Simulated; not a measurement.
## Molecular dynamics of BrFGeH4

The input (input.yaml):

```yaml
crystal:
  periodic: [false, false, false]
  atoms:
    - { symbol: Ge, position_ang: [-0.192021, 0.095171, -0.066993] }
    - { symbol: H, position_ang: [0.102912, -0.651402, 1.50859] }
    - { symbol: H, position_ang: [1.290239, 0.502114, -0.09136] }
    - { symbol: F, position_ang: [-0.874092, 1.538914, -0.756277] }
    - { symbol: H, position_ang: [-0.672431, -1.146436, -0.805238] }
    - { symbol: Br, position_ang: [-2.424123, 0.213767, 1.595969] }
    - { symbol: H, position_ang: [-0.813083, -0.434729, 1.767108] }
basis:
  gaussian: { orbitals: def2-mTZVP }
hamiltonian:
  xc: pbe0
md:
  timestep: 0.5
  n_steps: 200
  ensemble: nve
  temperature: 300.0
  initial_velocities: maxwell_boltzmann
  seed: 3793
```

Run as:

```bash
$ dft run input.yaml --threads 2 --pin off --max-ram 3072MiB --backend cpu --events-out ev --progress --plain --runs-dir out
```

It starts at the highest image of a converged band. Of that band: Neighbouring images differ by up to 1.3 eV, so the band resolves the path poorly. A vibrational analysis at the climbing image gives one clearly imaginary mode, 1059i cm⁻¹: a first-order saddle point.

Output, in part (one step line in 7, the closing report, with atoms numbered from 0):

```
md step     0: t =     0.00 fs  T =   300.0 K  F+E_penalty+E_count = -129328.50695621 eV  E_kin = 0.193890 eV  conserved = -129328.31306621 eV  (25 SCF iters)
md step     7: t =     3.50 fs  T =   160.2 K  F+E_penalty+E_count = -129328.41596541 eV  E_kin = 0.103517 eV  conserved = -129328.31244802 eV  (25 SCF iters)
md step    14: t =     7.00 fs  T =   133.6 K  F+E_penalty+E_count = -129328.39911082 eV  E_kin = 0.086377 eV  conserved = -129328.31273382 eV  (24 SCF iters)
md step    21: t =    10.50 fs  T =   130.0 K  F+E_penalty+E_count = -129328.39657646 eV  E_kin = 0.084051 eV  conserved = -129328.31252576 eV  (25 SCF iters)
md step    28: t =    14.00 fs  T =   249.1 K  F+E_penalty+E_count = -129328.47364383 eV  E_kin = 0.160987 eV  conserved = -129328.31265724 eV  (31 SCF iters)
md step    35: t =    17.50 fs  T =   435.2 K  F+E_penalty+E_count = -129328.59418547 eV  E_kin = 0.281273 eV  conserved = -129328.31291229 eV  (30 SCF iters)
md step    42: t =    21.00 fs  T =   579.4 K  F+E_penalty+E_count = -129328.68671186 eV  E_kin = 0.374435 eV  conserved = -129328.31227716 eV  (28 SCF iters)
md step    49: t =    24.50 fs  T =   966.3 K  F+E_penalty+E_count = -129328.93836590 eV  E_kin = 0.624550 eV  conserved = -129328.31381541 eV  (29 SCF iters)
md step    56: t =    28.00 fs  T =   929.8 K  F+E_penalty+E_count = -129328.91302034 eV  E_kin = 0.600924 eV  conserved = -129328.31209596 eV  (24 SCF iters)
md step    63: t =    31.50 fs  T =  1493.9 K  F+E_penalty+E_count = -129329.27945445 eV  E_kin = 0.965492 eV  conserved = -129328.31396256 eV  (28 SCF iters)
md step    70: t =    35.00 fs  T =  1644.9 K  F+E_penalty+E_count = -129329.37502910 eV  E_kin = 1.063122 eV  conserved = -129328.31190678 eV  (28 SCF iters)
md step    77: t =    38.50 fs  T =  2029.1 K  F+E_penalty+E_count = -129329.62515998 eV  E_kin = 1.311380 eV  conserved = -129328.31378029 eV  (27 SCF iters)
md step    84: t =    42.00 fs  T =  1932.9 K  F+E_penalty+E_count = -129329.56164493 eV  E_kin = 1.249223 eV  conserved = -129328.31242189 eV  (28 SCF iters)
md step    91: t =    45.50 fs  T =  2219.7 K  F+E_penalty+E_count = -129329.74862344 eV  E_kin = 1.434598 eV  conserved = -129328.31402571 eV  (27 SCF iters)
md step    98: t =    49.00 fs  T =  2020.7 K  F+E_penalty+E_count = -129329.61852172 eV  E_kin = 1.305982 eV  conserved = -129328.31253965 eV  (26 SCF iters)
md step   105: t =    52.50 fs  T =  1957.9 K  F+E_penalty+E_count = -129329.57848488 eV  E_kin = 1.265401 eV  conserved = -129328.31308435 eV  (28 SCF iters)
md step   112: t =    56.00 fs  T =  1910.2 K  F+E_penalty+E_count = -129329.54713201 eV  E_kin = 1.234576 eV  conserved = -129328.31255619 eV  (28 SCF iters)
md step   119: t =    59.50 fs  T =  2198.5 K  F+E_penalty+E_count = -129329.73435103 eV  E_kin = 1.420913 eV  conserved = -129328.31343804 eV  (28 SCF iters)
md step   126: t =    63.00 fs  T =  2374.5 K  F+E_penalty+E_count = -129329.84802574 eV  E_kin = 1.534610 eV  conserved = -129328.31341579 eV  (28 SCF iters)
md step   133: t =    66.50 fs  T =  2254.0 K  F+E_penalty+E_count = -129329.76935633 eV  E_kin = 1.456783 eV  conserved = -129328.31257310 eV  (28 SCF iters)
md step   140: t =    70.00 fs  T =  2284.8 K  F+E_penalty+E_count = -129329.78967616 eV  E_kin = 1.476652 eV  conserved = -129328.31302403 eV  (28 SCF iters)
md step   147: t =    73.50 fs  T =  2281.9 K  F+E_penalty+E_count = -129329.78777268 eV  E_kin = 1.474823 eV  conserved = -129328.31294955 eV  (28 SCF iters)
md step   154: t =    77.00 fs  T =  2361.8 K  F+E_penalty+E_count = -129329.84023306 eV  E_kin = 1.526402 eV  conserved = -129328.31383106 eV  (28 SCF iters)
md step   161: t =    80.50 fs  T =  2074.8 K  F+E_penalty+E_count = -129329.65330715 eV  E_kin = 1.340971 eV  conserved = -129328.31233624 eV  (28 SCF iters)
md step   168: t =    84.00 fs  T =  2252.6 K  F+E_penalty+E_count = -129329.76900812 eV  E_kin = 1.455832 eV  conserved = -129328.31317621 eV  (28 SCF iters)
md step   175: t =    87.50 fs  T =  2389.4 K  F+E_penalty+E_count = -129329.85675616 eV  E_kin = 1.544288 eV  conserved = -129328.31246787 eV  (28 SCF iters)
md step   182: t =    91.00 fs  T =  2610.8 K  F+E_penalty+E_count = -129330.00110260 eV  E_kin = 1.687347 eV  conserved = -129328.31375573 eV  (28 SCF iters)
md step   189: t =    94.50 fs  T =  2520.7 K  F+E_penalty+E_count = -129329.94178995 eV  E_kin = 1.629126 eV  conserved = -129328.31266413 eV  (28 SCF iters)
md step   196: t =    98.00 fs  T =  2696.7 K  F+E_penalty+E_count = -129330.05619268 eV  E_kin = 1.742896 eV  conserved = -129328.31329632 eV  (28 SCF iters)
md step   200: t =   100.00 fs  T =  2766.4 K  F+E_penalty+E_count = -129330.10162148 eV  E_kin = 1.787901 eV  conserved = -129328.31372052 eV  (25 SCF iters)
Total energy: -129330.10165084 eV, -4752.7935725770 hartree
Atom 0 at     0.347605     0.103288    -0.509662 Å, force     0.476883     0.697063     0.784453 eV/Å
Atom 1 at     1.605395     0.912613    -0.133533 Å, force    -0.065204    -0.068185    -0.186813 eV/Å
Atom 2 at     0.481269    -0.573342    -1.860894 Å, force    -0.320119     0.196085    -0.464853 eV/Å
Atom 3 at    -0.917478     1.346156    -0.362172 Å, force     0.268199    -0.705719    -0.452420 eV/Å
Atom 4 at     0.132267    -0.972161     0.540811 Å, force    -0.322970    -0.104989     0.213831 eV/Å
Atom 5 at    -2.896777     0.227995     1.944568 Å, force    -0.135245    -0.329146     0.654736 eV/Å
Atom 6 at    -2.908299     0.822692     0.667245 Å, force     0.098456     0.314891    -0.548935 eV/Å
Dipole moment:     0.348370    -0.256960    -0.313212 e Å
```

All steps were run. The conserved energy stayed within 0.18 meV per atom of its start (net change -0.094 meV per atom), so the integration is sound. The kinetic energy rose, since the run started high on the potential surface and went downhill. It ends in pieces (BrH + FGeH3), so much of that is their flight and rotation, not heat. A run of 0.1 ps of so small a system gives no equilibrium averages. The orbitals stay closed-shell, which can raise the energy where a bond breaks towards radicals; this wasn't checked here.

Between its relaxed ends the band would form Ge1–Br6, H2–H7 and break Ge1–H2, Br6–H7. These pairs go: Ge1–Br6 2.79 → 4.07 Å, H2–H7 0.98 → 4.59 Å, Ge1–H2 1.77 → 1.54 Å, Br6–H7 1.75 → 1.41 Å. In the last frame they stand as before the step (other bonds may differ from the relaxed reactants and products). It ends as BrH + FGeH3. Pairs count as bonded within 1.25 times the sum of covalent radii (0.12 Å more for H–H).

Last frame:

```xyz
7
Properties=species:S:1:pos:R:3
Ge 0.348 0.103 -0.510
H 1.605 0.913 -0.134
H 0.481 -0.573 -1.861
F -0.917 1.346 -0.362
H 0.132 -0.972 0.541
Br -2.897 0.228 1.945
H -2.908 0.823 0.667
```

The run took 7.7 min on 2 threads of Intel(R) Xeon(R) Platinum 8375C CPU @ 2.90GHz (Ice Lake), on a shared host, peak memory 0.25 GiB.
